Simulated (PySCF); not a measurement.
Spin-rotation constants: SMILES [H][Cu]<-[n]1ccccc1, C5H6CuN

Geometry:
| atom | x (Å) | y (Å) | z (Å) |
| --- | --- | --- | --- |
| Cu1 | -0.011 | 0.010 | -2.839 |
| N2 | -0.004 | 0.003 | -0.951 |
| C3 | 0.775 | -0.846 | -0.262 |
| C4 | 0.808 | -0.880 | 1.118 |
| C5 | 0.007 | -0.006 | 1.839 |
| C6 | -0.800 | 0.873 | 1.130 |
| C7 | -0.777 | 0.848 | -0.250 |
| H8 | 1.391 | -1.518 | -0.842 |
| H9 | 1.454 | -1.584 | 1.619 |
| H10 | 0.011 | -0.009 | 2.918 |
| H11 | -1.442 | 1.573 | 1.641 |
| H12 | -1.397 | 1.523 | -0.822 |
| H13 | -0.015 | 0.012 | -4.297 |

Method: GIAO LC-wPBE/def2-SVP (def2-TZVP on Cu) magnetisability, rotational g tensor and spin-rotation constants, non-relativistic, gas phase in PySCF 2.14.0. Geometry: GFN2-xTB.

Problem. Give the nuclear spin-rotation constants along the inertial axes (H = +C I·J) beside the isotropic shieldings.

Solution. Rotational constants 6.0571, 1.0726, 0.9112 GHz. A star marks the isotopologue with that one atom substituted, in its own axes.
| atom | isotope | Caa (kHz) | Cbb (kHz) | Ccc (kHz) | mean (kHz) | σ (ppm) |
| --- | --- | --- | --- | --- | --- | --- |
| Cu1 | 63Cu | 1.479 | 3.111 | 2.530 | 2.373 | 1180.5 |
| N2 | 14N | 1.207 | 0.238 | 0.001 | 0.482 | 3.7 |
| H8 | 1H | -0.327 | 0.068 | -0.083 | -0.114 | 23.1 |
| H9 | 1H | -0.362 | 0.067 | -0.096 | -0.131 | 24.3 |
| H10 | 1H | 0.731 | -0.121 | -0.093 | 0.172 | 23.7 |
| H11 | 1H | -0.362 | 0.067 | -0.096 | -0.131 | 24.3 |
| H12 | 1H | -0.326 | 0.068 | -0.083 | -0.114 | 23.1 |
| H13 | 1H | 0.075 | -0.112 | -0.090 | -0.043 | 32.1 |
| C3 | 13C* | 2.264 | 0.513 | 0.108 | 0.962 | 46.7 |
| C4 | 13C* | 2.182 | 0.446 | 0.068 | 0.899 | 72.7 |
| C5 | 13C* | 2.999 | 0.392 | 0.062 | 1.151 | 56.1 |

For the geometry as given, no vibrational averaging.

The PySCF run behind this (13 atoms in its input) took 72 s on one thread of Arm Neoverse N1, with a peak memory of 1.6 GiB. The host was shared with other jobs.
